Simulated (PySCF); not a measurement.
C$_{2}$H$_{6}$O$_{2}$, charge -1, doublet, at the geometry of the source list (a state made from the parent by changing its charge; the spin is typed, not shown lowest) (in this run its highest filled SCF level lies above zero, so its values depend strongly on the basis, on diffuse functions most of all); PySCF with PBE0/def2-SVP.

PySCF was given this input:
```python
from pyscf import gto, scf, dft

mol = gto.Mole()
mol.atom = '''
    O     1.30260000   -0.68770000    0.16370000
    C     0.54770000    0.48680000   -0.07300000
    C    -0.89320000    0.05090000   -0.34010000
    O    -1.44480000   -0.61330000    0.76470000
    H     2.21430000   -0.44810000    0.34940000
    H     0.57520000    1.14410000    0.80610000
    H     0.93500000    1.03380000   -0.94260000
    H    -1.51960000    0.92540000   -0.52550000
    H    -0.90580000   -0.59780000   -1.22740000
    H    -0.81140000   -1.29420000    1.02450000
'''
mol.basis = 'def2-svp'
mol.charge = -1
mol.spin = 1
mol.verbose = 4
mol.build()

mf = dft.UKS(mol)
mf.xc = 'pbe0'
mf.kernel()
```

### Question
Predict the main parts of the log of this PySCF run.

### Answer

```
PySCF version 2.14.0

[INPUT] verbose = 4
[INPUT] num. atoms = 10
[INPUT] num. electrons = 35
[INPUT] charge = -1
[INPUT] spin (= nelec alpha-beta = 2S) = 1
[INPUT] symmetry False subgroup None
[INPUT] Mole.unit = angstrom
[INPUT] Symbol           X                Y                Z      unit          X                Y                Z       unit  Magmom
[INPUT]  1 O      1.302600000000  -0.687700000000   0.163700000000 AA    2.461557249858  -1.299564655863   0.309348166591 Bohr   0.0
[INPUT]  2 C      0.547700000000   0.486800000000  -0.073000000000 AA    1.035002998424   0.919918677438  -0.137950007093 Bohr   0.0
[INPUT]  3 C     -0.893200000000   0.050900000000  -0.340100000000 AA   -1.687903374462   0.096187059740  -0.642695854965 Bohr   0.0
[INPUT]  4 O     -1.444800000000  -0.613300000000   0.764700000000 AA   -2.730276304772  -1.158969032196   1.445073567455 Bohr   0.0
[INPUT]  5 H      2.214300000000  -0.448100000000   0.349400000000 AA    4.184420557624  -0.846786276418   0.660270307923 Bohr   0.0
[INPUT]  6 H      0.575200000000   1.144100000000   0.806100000000 AA    1.086970466850   2.162035659115   1.523308229012 Bohr   0.0
[INPUT]  7 H      0.935000000000   1.033800000000  -0.942600000000 AA    1.766893926468   1.953598867575  -1.781255845015 Bohr   0.0
[INPUT]  8 H     -1.519600000000   0.925400000000  -0.525500000000 AA   -2.871627818889   1.748752555673  -0.993051078459 Bohr   0.0
[INPUT]  9 H     -0.905800000000  -0.597800000000  -1.227400000000 AA   -1.711713923631  -1.129678277265  -2.319449845291 Bohr   0.0
[INPUT] 10 H     -0.811400000000  -1.294200000000   1.024500000000 AA   -1.533323777472  -2.445683550412   1.936024414617 Bohr   0.0

nuclear repulsion = 133.497423097716
number of shells = 42
number of NR pGTOs = 138
number of NR cGTOs = 86
basis = def2-svp
ecp = {}

******** <class 'pyscf.dft.uks.UKS'> ********
method = UKS
initial guess = minao
damping factor = 0
level_shift factor = 0
DIIS = <class 'pyscf.scf.diis.CDIIS'>
diis_start_cycle = 1
diis_space = 8
diis_damp = 0
SCF conv_tol = 1e-09
SCF conv_tol_grad = None
SCF max_cycles = 50
direct_scf = True
direct_scf_tol = 1e-13
number electrons alpha = 18  beta = 17
XC library pyscf.dft.libxc version 7.1.2
    S. Lehtola, C. Steigemann, M. J. T. Oliveira, and M. A. L. Marques,  SoftwareX 7, 1–5 (2018)
XC functionals = pbe0
    C. Adamo and V. Barone,  J. Chem. Phys. 110, 6158 (1999)
    M. Ernzerhof and G. E. Scuseria,  J. Chem. Phys. 110, 5029 (1999)
radial grids:
    Treutler-Ahlrichs [JCP 102, 346 (1995); DOI:10.1063/1.469408] (M4) radial grids

becke partition: Becke, JCP 88, 2547 (1988); DOI:10.1063/1.454033
pruning grids: <function nwchem_prune>
grids dens level: 3
symmetrized grids: False
atomic radii adjust function: <function treutler_atomic_radii_adjust>
small_rho_cutoff = 0
Set gradient conv threshold to 3.16228e-05
tot grids = 115248
init E= -230.10738891993

cycle= 1 E= -229.53346508162  delta_E= 0.574  |g|= 0.634  |ddm|= 3.33
cycle= 2 E= -229.341824677543  delta_E= 0.192  |g|= 0.962  |ddm|= 5.54
cycle= 3 E= -229.701314821105  delta_E= -0.359  |g|= 0.0731  |ddm|= 3.24
cycle= 4 E= -229.703342868159  delta_E= -0.00203  |g|= 0.0502  |ddm|= 0.79
cycle= 5 E= -229.704688849754  delta_E= -0.00135  |g|= 0.0116  |ddm|= 0.252
cycle= 6 E= -229.704778478041  delta_E= -8.96e-05  |g|= 0.00397  |ddm|= 0.0966
cycle= 7 E= -229.704812447882  delta_E= -3.4e-05  |g|= 0.00256  |ddm|= 0.109
cycle= 8 E= -229.704828861193  delta_E= -1.64e-05  |g|= 0.00102  |ddm|= 0.122
cycle= 9 E= -229.704830868967  delta_E= -2.01e-06  |g|= 0.000417  |ddm|= 0.037
cycle= 10 E= -229.704831219958  delta_E= -3.51e-07  |g|= 0.000185  |ddm|= 0.0178
cycle= 11 E= -229.70483125896  delta_E= -3.9e-08  |g|= 8.15e-05  |ddm|= 0.00555
cycle= 12 E= -229.704831264896  delta_E= -5.94e-09  |g|= 3.47e-05  |ddm|= 0.00126
cycle= 13 E= -229.704831266121  delta_E= -1.23e-09  |g|= 6.44e-06  |ddm|= 0.00107
cycle= 14 E= -229.704831266207  delta_E= -8.54e-11  |g|= 2.28e-06  |ddm|= 0.000249
Extra cycle  E= -229.704831266218  delta_E= -1.15e-11  |g|= 1.8e-06  |ddm|= 6.39e-05
converged SCF energy = -229.704831266218  <S^2> = 0.75112017  2S+1 = 2.0011199
```
